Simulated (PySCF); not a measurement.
Ligand series L-Ag-X. All species are isolated molecules in the gas phase. One relaxed conformer stands for each flexible species; it need not be the lowest. Multiplicities are imposed; where one is given, others were not computed.

Method: TPSSh-D3(BJ)/def2-TZVP // r2SCAN-D4/def2-SVP in PySCF. 

| species | LUMO (eV) | coordination number |
|---|---|---|
| L = CO, X = CN ([Ag(CO)(CN)]) | -3.52 | 2 |
| L = NH3, X = Cl | -1.43 | 2 |
| L = NH3, X = H | -0.80 | 2 |
| L = NH3, X = OH ([Ag(NH3)(OH)]) | -1.08 | 2 |
